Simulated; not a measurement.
Reactions of `C=CC(=N)F`.

Program: an electronic-structure code. Geometries: PBE0-D4/def2-TZVP. ΔE: electronic, gas phase. CCSD(T)/CBS adds triple-zeta CCSD(T) − MP2 to the extrapolated MP2 energy (def2 sets, frozen cores). This one scheme is used for every species. Functionals use def2-TZVPP. One conformer a species, not always the lowest.

| reaction | PBE0-D4 (kJ/mol) | r2SCAN-D4 (kJ/mol) | HF/CBS(def2) (kJ/mol) | ωB97X-V (kJ/mol) |
| --- | --- | --- | --- | --- |
| `C=CC(=N)F` + `BS` → `N=C(F)BS` + ethylene | -9 | -7 | 0 | -10 |
| `C=CC(=N)F` + `C1=CN1` → `C=CN1C=C1` + `N=CF` | 43 | 46 | 46 | 42 |
| `C=CC(=N)F` + `[OH][AlH][OH]` → `C=C[O][AlH][OH]` + `N=CF` | 63 | 66 | 55 | 61 |
| `C=CC(=N)F` + H₂S → `N=C(F)S` + ethylene | 43 | 42 | 51 | 44 |

Q: Give the CCSD(T)/CBS values in the same order. (Estimate.)

A: The calculation gave: -13, 44, 69, 45 kJ/mol.

Largest T1 diagnostic: 0.016, for `N=C(F)BS`.

Wall-clock times of runs on species here: PBE0-D4/def2-TZVP vibrational analysis (10 runs), 2.9 s to 3.2 min each. They ran on 2 to 4 threads of various AMD EPYC, Arm Neoverse and Intel Xeon processors (where recorded). Some shared hosts; development build.
